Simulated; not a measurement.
One change: `[F][Ge]([F])([SiH3])[Cl]` becomes `N#[C][Ge]([F])([F])[Cl]`.

PBE0-D4/def2-TZVP geometries, multiplicity 1.

Scalar relativity is left out up to krypton.

```csv
property,`[F][Ge]([F])([SiH3])[Cl]`
HOMO–LUMO gap (PBE/def2-TZVPP) / eV,5.95
size of the dipole moment (PBE/def2-TZVPP) / D,3.46
size of the dipole moment (B3LYP/def2-TZVPP) / D,3.69
HOMO–LUMO gap (ωB97M-V/def2-TZVPP) / eV,12.14
HOMO energy (ωB97M-V/def2-TZVPP) / eV,-11.28
HOMO energy (B3LYP/def2-TZVPP) / eV,-8.97
```

(1) What does the change do to each property? (Best estimate.)

## Answers

(1) The program gave:
```tsv
property	`N#[C][Ge]([F])([F])[Cl]`	shift
HOMO–LUMO gap (PBE/def2-TZVPP) / eV	6.47	0.52
size of the dipole moment (PBE/def2-TZVPP) / D	1.77	-1.69
size of the dipole moment (B3LYP/def2-TZVPP) / D	1.83	-1.86
HOMO–LUMO gap (ωB97M-V/def2-TZVPP) / eV	13.49	1.35
HOMO energy (ωB97M-V/def2-TZVPP) / eV	-12.96	-1.68
HOMO energy (B3LYP/def2-TZVPP) / eV	-10.36	-1.39
```

With PBE0 the HOMO falls by 1.45 eV and the LUMO falls by 0.64 eV, so the gap widens by about 0.81 eV. PBE moves the HOMO by -1.24 eV and ωB97M-V by -1.68 eV. The zero-point energy changes by -43.5 kJ/mol with -6 modes. Dipoles are sizes alone; their direction can turn.

B3LYP here is the variant with VWN-RPA as its local correlation; programs differ in this.

Positive LUMOs are unbound, so they and the gaps depend on the basis.

Wall times of runs on species here (6 to 8 atoms): PBE0-D4/def2-TZVPP single point (2 runs), 1.5 to 3.4 s each; B97M-V/def2-TZVPP single point (2 runs), 2.5 to 7.5 s each; PBE0-D4/def2-TZVP relaxation (2 runs), 12 to 30 s each; PBE0-D4/def2-TZVP vibrational analysis (2 runs), 58 s to 1.9 min each. They ran on 4 threads of Arm Neoverse V2 or Intel Xeon 6975P-C. The hosts were shared, so the times are rough. The program was a development build.
